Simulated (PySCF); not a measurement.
C4H12N2Sb (SMILES C[N](C)[Sb+][N](C)C), charge +1, singlet, at a GFN2-xTB geometry (all electrons, no relativity); BLYP/3-21G (PySCF).

Here is a job for PySCF.
```python
from pyscf import gto, scf, dft

mol = gto.Mole()
mol.atom = '''
    Sb   -0.14650279   -0.09634215    0.77214499
    N    -0.06896390    1.56279240   -0.29011579
    C    -0.30634974    1.71613243   -1.70596610
    C     0.16489784    2.81966951    0.39192350
    H    -1.05302182    2.49861114   -1.86086738
    H     0.60193205    2.01726531   -2.23426893
    H    -0.68699595    0.79030343   -2.12997195
    H     1.08527856    3.28091522    0.02455244
    H    -0.65846276    3.51339165    0.20895256
    H     0.26260304    2.66062157    1.46624827
    N     0.23929888   -1.45077788   -0.60763710
    C    -0.16808084   -2.82176269   -0.37514750
    C     0.97826072   -1.27427496   -1.83535019
    H    -0.87210739   -3.14073106   -1.14807412
    H     0.69616818   -3.48859607   -0.40767951
    H    -0.65393944   -2.91796951    0.59629572
    H     1.76493897   -2.03044509   -1.89130198
    H     0.33636957   -1.40022586   -2.71106293
    H     1.44416626   -0.29237831   -1.86070476
'''
mol.basis = '3-21g'
mol.charge = 1
mol.verbose = 4
mol.build()

mf = dft.RKS(mol)
mf.xc = 'blyp'
mf.kernel()
mf.analyze()
```

It wrote (shortened):

```
PySCF version 2.14.0

[INPUT] verbose = 4
[INPUT] num. atoms = 19
[INPUT] num. electrons = 100
[INPUT] charge = 1
[INPUT] spin (= nelec alpha-beta = 2S) = 0
[INPUT] symmetry False subgroup None
[INPUT] Mole.unit = angstrom
[INPUT] Symbol           X                Y                Z      unit          X                Y                Z       unit  Magmom
[...]
nuclear repulsion = 734.092185683308
number of shells = 67
number of NR pGTOs = 207
number of NR cGTOs = 109
basis = 3-21g
ecp = {}

******** <class 'pyscf.dft.rks.RKS'> ********
method = RKS
initial guess = minao
damping factor = 0
level_shift factor = 0
DIIS = <class 'pyscf.scf.diis.CDIIS'>
diis_start_cycle = 1
diis_space = 8
diis_damp = 0
SCF conv_tol = 1e-09
SCF conv_tol_grad = None
SCF max_cycles = 50
direct_scf = True
direct_scf_tol = 1e-13
XC library pyscf.dft.libxc version 7.1.2
    S. Lehtola, C. Steigemann, M. J. T. Oliveira, and M. A. L. Marques,  SoftwareX 7, 1–5 (2018)
XC functionals = blyp
    A. D. Becke,  Phys. Rev. A 38, 3098 (1988)
    C. Lee, W. Yang, and R. G. Parr,  Phys. Rev. B 37, 785 (1988)
    B. Miehlich, A. Savin, H. Stoll, and H. Preuss,  Chem. Phys. Lett. 157, 200 (1989)
radial grids:
    Treutler-Ahlrichs [JCP 102, 346 (1995); DOI:10.1063/1.469408] (M4) radial grids

becke partition: Becke, JCP 88, 2547 (1988); DOI:10.1063/1.454033
pruning grids: <function nwchem_prune>
grids dens level: 3
symmetrized grids: False
atomic radii adjust function: <function treutler_atomic_radii_adjust>
small_rho_cutoff = 0
Set gradient conv threshold to 3.16228e-05
Initial guess from minao.
tot grids = 223936
init E= -6541.89861326114
[...]
cycle= 1 E= -6555.50533325877  delta_E= -13.6  |g|= 0.523  |ddm|= 4.19
[...]
cycle= 2 E= -6555.11420151612  delta_E= 0.391  |g|= 1.22  |ddm|= 2.07
[...]
cycle= 3 E= -6555.57745030979  delta_E= -0.463  |g|= 0.228  |ddm|= 1.69
[...]
cycle= 4 E= -6555.58964501887  delta_E= -0.0122  |g|= 0.051  |ddm|= 0.247
[...]
cycle= 5 E= -6555.5901396808  delta_E= -0.000495  |g|= 0.0114  |ddm|= 0.0504
[...]
cycle= 6 E= -6555.59019190083  delta_E= -5.22e-05  |g|= 0.00246  |ddm|= 0.024
[...]
cycle= 7 E= -6555.59019100185  delta_E= 8.99e-07  |g|= 0.0034  |ddm|= 0.00697
[...]
cycle= 8 E= -6555.59019430186  delta_E= -3.3e-06  |g|= 0.000283  |ddm|= 0.00435
[...]
cycle= 9 E= -6555.59019432745  delta_E= -2.56e-08  |g|= 7.28e-05  |ddm|= 0.00044
[...]
cycle= 10 E= -6555.59019432905  delta_E= -1.6e-09  |g|= 2.59e-05  |ddm|= 0.000118
[...]
cycle= 11 E= -6555.59019432926  delta_E= -2.06e-10  |g|= 3.17e-06  |ddm|= 4.15e-05
[...]
Extra cycle  E= -6555.5901943293  delta_E= -4.09e-11  |g|= 9.17e-06  |ddm|= 1.67e-05
converged SCF energy = -6555.5901943293
**** SCF Summaries ****
Total Energy =                       -6555.590194329300175
Nuclear Repulsion Energy =             734.092185683307662
One-electron Energy =               -10469.576804439016996
Two-electron Energy =                 3179.894424426409842
Two-electron Coulomb Energy =         3385.777621962474313
DFT Exchange-Correlation Energy =     -205.883197536064444
HOMO-LUMO gap [eV] =                     1.950138488663943
**** MO energy ****
[...]
 ** Mulliken pop on meta-lowdin orthogonal AOs  **
 ** Mulliken pop  **
 ** Mulliken atomic charges  **
charge of    0Sb =      0.85506
charge of    1N =     -0.28621
charge of    2C =     -0.18566
charge of    3C =     -0.18285
charge of    4H =      0.12926
charge of    5H =      0.12058
charge of    6H =      0.11192
charge of    7H =      0.12669
charge of    8H =      0.12561
charge of    9H =      0.11311
charge of   10N =     -0.28621
charge of   11C =     -0.18284
charge of   12C =     -0.18564
charge of   13H =      0.12669
charge of   14H =      0.12562
charge of   15H =      0.11311
charge of   16H =      0.12924
charge of   17H =      0.12059
charge of   18H =      0.11192

WARN: System has nonzero charge 1; the dipole moment is origin-dependent.
Location of origin: [0. 0. 0.]

Dipole moment(X, Y, Z, Debye):  0.29975,  0.19716, -1.57995
```
